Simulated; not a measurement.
CH₅ClNNbO (`[CH3][Nb]([NH2])(=[O])[Cl]`). The species carries charge 0 and has multiplicity 1. Nb: def2 effective core potential.

Z-matrix (Å, degrees):
```
C
Nb 1 2.150
H 1 1.092 2 112.0
H 1 1.097 2 107.9 3 -118.9
H 1 1.095 2 111.0 3 122.2
N 2 1.951 1 106.2 3 -60.5
O 2 1.687 1 105.0 3 51.8
Cl 2 2.316 1 109.0 3 174.7
H 6 1.010 2 125.4 1 110.6
H 6 1.012 2 124.0 1 -76.0
```

Question: What are the harmonic wavenumbers in cm⁻¹ at PBE0-D4/def2-TZVP (finite differences of forces, unscaled)? (An estimate is asked.)

Answer: Computed: 118, 120, 140, 165, 201, 229, 387, 423, 524, 526, 579, 589, 620, 716, 1049, 1186, 1411, 1418, 1541, 3025, 3111, 3135, 3560, 3663.

Question: Is this a minimum?

Answer: Yes, all 24 modes are real.

Question: Give the ideal-gas thermochemistry at 298.15 K and 1 bar (rigid rotor, harmonic oscillator; point group C1, symmetry number 1).

Answer: Zero-point energy 170.1 kJ/mol; H(298) − E = 194.3 kJ/mol; entropy 375.6 J/(mol·K), of which translation 173.3, rotation 116.7, vibration 85.5; G(298) − E = 82.3 kJ/mol.

Question: Rotational constants (cm⁻¹)?

Answer: 0.1048, 0.06076, 0.0563.

Wall times of runs on this molecule (10 atoms): PBE0-D4/def2-TZVP relaxation, 18 s; PBE0-D4/def2-TZVP vibrational analysis, 89 s. They ran on 4 threads of Intel Xeon 6975P-C. The hosts were shared, so the times are rough. The program was a development build.
